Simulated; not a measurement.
Reaction (formal exchange of groups at the In–C bond): `[CH3][In]([OH])[OH]` + `C=C(F)F` → `[OH][In]([OH])[F]` + `C=C(C)F`

Calculated with an electronic-structure code (gas phase, PBE0-D4/def2-TZVP geometries, no zero-point term in ΔE). CCSD(T)/CBS adds triple-zeta CCSD(T) − MP2 to the extrapolated MP2 energy (def2 sets, frozen cores). DFT in def2-TZVPP. def2 core potentials past Kr. For In outer-core shells are correlated without core-valence functions, which leaves a few kJ/mol of doubt a bond. Each species was taken in one conformer, which may not be the lowest.

```
             level  ΔE (kJ/mol)  difference from CCSD(T)/CBS
            PBE-D4        -85.6                         12.2
        r2SCAN0-D4        -87.4                         10.4
          BHLYP-D4        -94.6                          3.2
            B2PLYP        -95.0                          2.8
            revPBE        -87.6                         10.2
           LC-ωPBE        -94.4                          3.4
     CCSD/def2-SVP        -96.9                          0.9
     HF/def2-TZVPP       -102.2                         -4.4
SCS-MP2/def2-QZVPP       -101.2                         -3.4
     MP2/CBS(def2)       -100.0                         -2.2
       CCSD(T)/CBS        -97.8                            0
```

Largest T1 diagnostic among the species: 0.017.

Leaving LDA and LC-ωPBE aside and taking each functional with its dispersion term where it has one, the values, not all of them listed here, spread over 13.0 kJ/mol, from B97M-V to HSE06-D4. LDA lies +15.6 kJ/mol from PBE without D4. In def2-TZVPP, CCSD(T) changes the Hartree–Fock value by +12.1 kJ/mol (the triples alone add +0.6 kJ/mol) and MP2 changes it by +9.9 kJ/mol.

CCSD(T)/CBS has its own doubt, a few kJ/mol and more with outer-core shells, so smaller differences from it don't rank the levels.

Wall times of runs on species here (6 to 9 atoms): LC-wPBE/def2-TZVPP single point (2 runs), 1.3 to 2.3 s each on 4 threads; HSE06-D4/def2-TZVPP single point (2 runs), 2.3 to 3.1 s each on 2 threads; B97M-V/def2-TZVPP single point (4 runs), 4.1 to 8 s each on 2 to 4 threads; PBE0-D4/def2-TZVP vibrational analysis (4 runs), 53 s to 1.9 min each on 2 to 4 threads. The processor was Arm Neoverse V1 (where recorded). Some hosts were shared, so the times are rough. The program was a development build.
